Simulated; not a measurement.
At IV, configuration [Hg] 6p1 5f1 (not the ground configuration). Method: scalar-relativistic Kohn-Sham, BLYP, spin-unpolarised, spherical densities, finite nucleus; Fermi nuclear charge, rms radius 5.5391 fm; computed with a radial shooting solver on a logarithmic mesh with Libxc functionals.

X-ray form factor f0, the Fourier transform of the density (f0(0) = 82):

sin(theta)/lambda (1/angstrom)  f0 (electrons)
0.05                                    81.103
0.1                                     78.699
0.15                                    75.372
0.2                                     71.616
0.25                                    67.750
0.3                                     63.963
0.4                                     56.980
0.5                                     50.970
0.6                                     45.896
0.8                                     37.937
1                                       31.837
1.25                                    25.776
1.5                                     21.197
2                                       15.841

Cost: the run behind this took 0.25 s (wall time) on one thread (processor not recorded).
